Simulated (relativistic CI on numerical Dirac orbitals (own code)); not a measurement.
Rn45+: computed level list

Calculated at this level of theory: Dirac-Coulomb-Breit CI, orbitals from a KLI potential per configuration, QED by a radiative potential, unscaled Slater integrals (own radial code, finite nucleus).

Configuration list (outside the closed core [Ar] 3d10): 4s²4p⁶4d⁵, 4s²4p⁶4d⁴4f, 4s²4p⁵4d⁶, 4s4p⁶4d⁵4f, 4p⁶4d⁷, 4p⁵4d⁸, 4s²4p⁶4d³5s², 4s²4p⁶4d²4f5s², 4s4p⁶4d³4f5s². Double excitations out of closed p, d and f shells are left out; levels of such configurations are missing from the list, as are those of other unlisted configurations, and high levels can miss mixing partners.

The lowest level is 4s²4p⁶4d⁵ ²D5/2, with 26 % of that term; Hund's rules for 4s²4p⁶4d⁵ give ⁶S with J = 5/2, of which the calculation keeps J, while another term leads.

| No. | Configuration | Term | J | E (cm⁻¹) | % | Landé g | jj configuration (%) |
| --- | --- | --- | --- | --- | --- | --- | --- |
| 1 | 4s²4p⁶4d⁵ | ²D | 5/2 | 0 | 26 | 1.275 | 4d5/2 (98) |
| 2 | 4s²4p⁶4d⁵ | ⁶S | 5/2 | 266258 | 34 | 1.336 | 4d3/2^3 4d5/2^2 (96) |
| 3 | 4s²4p⁶4d⁵ | ⁴G | 7/2 | 316186 | 32 | 1.167 | 4d3/2^3 4d5/2^2 (100) |
| 4 | 4s²4p⁶4d⁵ | ⁴D | 3/2 | 322756 | 38 | 1.149 | 4d3/2^3 4d5/2^2 (99) |
| 5 | 4s²4p⁶4d⁵ | ²H | 11/2 | 325152 | 45 | 1.101 | 4d3/2^3 4d5/2^2 (99) |
| 6 | 4s²4p⁶4d⁵ | ²G | 9/2 | 345697 | 33 | 1.134 | 4d3/2^3 4d5/2^2 (98) |
| 7 | 4s²4p⁶4d⁵ | ²D | 5/2 | 360923 | 35 | 1.130 | 4d3/2^3 4d5/2^2 (97) |
| 8 | 4s²4p⁶4d⁵ | ⁴P | 1/2 | 375554 | 40 | 1.775 | 4d3/2^3 4d5/2^2 (94) |
| 9 | 4s²4p⁶4d⁵ | ²F | 7/2 | 378955 | 40 | 1.069 | 4d3/2^3 4d5/2^2 (99) |
| 10 | 4s²4p⁶4d⁵ | ²D | 3/2 | 448383 | 63 | 0.801 | 4d3/2^3 4d5/2^2 (94) |
| 11 | 4s²4p⁶4d⁵ | ⁶S | 5/2 | 578023 | 36 | 1.319 | 4d3/2^2 4d5/2^3 (94) |
| 12 | 4s²4p⁶4d⁵ | ⁴D | 7/2 | 615886 | 52 | 1.212 | 4d3/2^2 4d5/2^3 (99) |
| 13 | 4s²4p⁶4d⁵ | ⁴G | 11/2 | 620609 | 50 | 1.093 | 4d3/2^2 4d5/2^3 (99) |
| 14 | 4s²4p⁶4d⁵ | ⁴G | 9/2 | 628050 | 63 | 1.145 | 4d3/2^2 4d5/2^3 (98) |
| 15 | 4s²4p⁶4d⁵ | ⁴D | 1/2 | 644143 | 78 | 0.451 | 4d3/2^2 4d5/2^3 (99) |
| 16 | 4s²4p⁶4d⁵ | ²I | 13/2 | 645099 | 100 | 1.071 | 4d3/2^2 4d5/2^3 (100) |
| 17 | 4s²4p⁶4d⁵ | ⁴P | 3/2 | 650985 | 53 | 1.166 | 4d3/2^2 4d5/2^3 (98) |
| 18 | 4s²4p⁶4d⁵ | ²F | 5/2 | 656489 | 42 | 1.023 | 4d3/2^2 4d5/2^3 (98) |
| 19 | 4s²4p⁶4d⁵ | ²H | 9/2 | 679706 | 52 | 1.104 | 4d3/2^2 4d5/2^3 (100) |
| 20 | 4s²4p⁶4d⁵ | ²G | 7/2 | 690933 | 61 | 0.987 | 4d3/2^2 4d5/2^3 (100) |
| 21 | 4s²4p⁶4d⁵ | ⁴F | 5/2 | 695087 | 65 | 1.052 | 4d3/2^2 4d5/2^3 (99) |
| 22 | 4s²4p⁶4d⁵ | ²D | 3/2 | 700338 | 84 | 0.860 | 4d3/2^2 4d5/2^3 (93) |
| 23 | 4s²4p⁶4d⁵ | ⁴P | 1/2 | 723487 | 46 | 1.755 | 4d3/2^2 4d5/2^3 (90) |
| 24 | 4s²4p⁶4d⁵ | ²G | 7/2 | 725451 | 48 | 1.033 | 4d3/2^2 4d5/2^3 (97) |
| 25 | 4s²4p⁶4d⁵ | ²G | 9/2 | 760564 | 80 | 1.105 | 4d3/2^2 4d5/2^3 (98) |
| 26 | 4s²4p⁶4d⁵ | ²P | 3/2 | 820316 | 74 | 1.183 | 4d3/2^2 4d5/2^3 (98) |
| 27 | 4s²4p⁶4d⁵ | ²D | 5/2 | 836436 | 80 | 1.182 | 4d3/2^2 4d5/2^3 (95) |
| 28 | 4s²4p⁶4d⁵ | ⁴P | 5/2 | 933420 | 34 | 1.241 | 4d3/2 4d5/2^4 (97) |
| 29 | 4s²4p⁶4d⁵ | ²F | 7/2 | 972293 | 29 | 1.185 | 4d3/2 4d5/2^4 (100) |
| 30 | 4s²4p⁶4d⁵ | ²H | 11/2 | 981675 | 55 | 1.074 | 4d3/2 4d5/2^4 (100) |

Energies count from the lowest computed level. Filled j subshells are mostly left out of the jj labels.

The mean weight of the leading LS term, summed over parents, in these 30 levels is 52 %, and that of the leading jj configuration (from the same eigenvectors) 98 %, so jj coupling describes them better and the LS labels are nominal.

At this charge energies of transitions that change n are usually good to better than 1 %, and those within a shell (Δn = 0) to a few per cent.

LS names give the leading component of a level, which can be under half, so a name can repeat, a term be missing and a line seem to break the LS rules.

Cost: the run behind this needed 1.9 s on one thread of Arm Neoverse N1. The host was shared with other jobs, which can slow a run.
